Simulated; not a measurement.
Polarisability of the strontium ion Sr8+, [Ar] 3d10 4s2, at imaginary frequency. Method: non-relativistic Kohn-Sham, LDA (Slater exchange, Perdew-Wang correlation), spin-polarised, spherical densities, point nucleus; relativity is left out, which matters for an element this heavy; computed with a radial shooting solver on a logarithmic mesh with Libxc functionals. Response by self-consistent Sternheimer equations with the Hartree and adiabatic LDA kernel.

w (hartree)  alpha1(iw) (bohr^3)  alpha2(iw) (bohr^5)
0.00266                    1.825                1.527
0.0143                     1.824                1.527
0.0360                     1.822                1.526
0.0697                     1.815                1.525
0.118                      1.797                1.522
0.186                      1.759                1.514
0.280                      1.682                1.499
0.413                      1.542                1.467
0.605                      1.318                1.404
0.892                      1.012                1.285
1.35                      0.6824                1.073
2.12                      0.4102               0.7576
3.59                      0.2314               0.4130
6.94                      0.1206               0.1633
17.5                     0.04090              0.03978

Static values: alpha1 = 1.825 bohr^3 (0.2704 angstrom^3; uncoupled 2.982), alpha2 = 1.527 bohr^5, alpha3 = 2.344 bohr^7. C6 = 2.723, C8 = 15.39, triple-dipole C9 = 3.446 atomic units. One-pole (London) frequency 4 C6 / (3 alpha1^2) = 1.090 hartree, against 5.464 for minus the highest occupied eigenvalue. The dipole shielding factor is 0.789, as the force sum rule N/Z = 0.789 demands.

Timing: the run behind this took 0.51 s (wall time) on one thread (processor not recorded).
